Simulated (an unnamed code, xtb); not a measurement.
C5H6BF: where a starting geometry ends

The starting geometry of this gas-phase singlet was built from a drawn formula by distance geometry and a force field; its bonds are those of `BC1(F)C=CC=C1`.

```xyz
13

C    -0.3822    0.3076    0.7176
C    -1.2963    0.0706    1.8416
C    -1.0223    0.8645    2.8465
C     0.1429    1.6468    2.4856
C     0.5319    1.3930    1.2577
B    -1.2105    0.8272   -0.5753
F     0.3514   -0.8320    0.3912
H    -0.6004    0.8581   -1.6558
H    -2.0209    1.6566   -0.4530
H    -2.1035   -0.6469    1.8732
H    -1.4709    0.8659    3.8253
H     0.6080    2.4139    3.0903
H     1.3294    1.8592    0.7332
```

Where would you expect an optimisation with r2SCAN-D4/def2-SVP to take it?

A new bond forms, giving a structure given below by its coordinates. Distances that change by over a tenth: C1–B6 (1.62 → 2.06 Å), C4–C5 (1.31 → 1.47 Å). Contacts that close: C5–B6 (2.59 → 1.61 Å).

The energy falls by 1.11 eV over 19 steps:

| step | E − E(last) (eV) |
| --- | --- |
| 1 | 1.106 |
| 3 | 0.438 |
| 5 | 0.270 |
| 7 | 0.144 |
| 9 | 0.059 |
| 11 | 0.021 |
| 13 | 0.014 |
| 15 | 0.003 |
| 17 | 0.000 |
| 19 | 0.000 |

Final geometry (Å):

```xyz
13

C    -0.2619   -0.1505    0.9165
C    -1.1427   -0.2866    1.9730
C    -1.0691    0.9107    2.7548
C    -0.1574    1.7751    2.1895
C     0.3685    1.1802    0.9490
B    -0.7253    1.5340   -0.1742
F     0.0626   -1.0953    0.0308
H    -0.3769    1.5224   -1.3302
H    -1.8386    1.8426    0.1549
H    -1.7639   -1.1621    2.1687
H    -1.6973    1.1230    3.6217
H     0.0521    2.7983    2.5056
H     1.4064    1.2926    0.6180
```

From the same start GFN2-xTB reaches the same bonding as this run.

No frequencies were run, so the end isn't proven a minimum. Run with the unnamed code, 47 s on 2 threads of Intel(R) Xeon(R) Processor @ 2.70GHz, on a shared host.
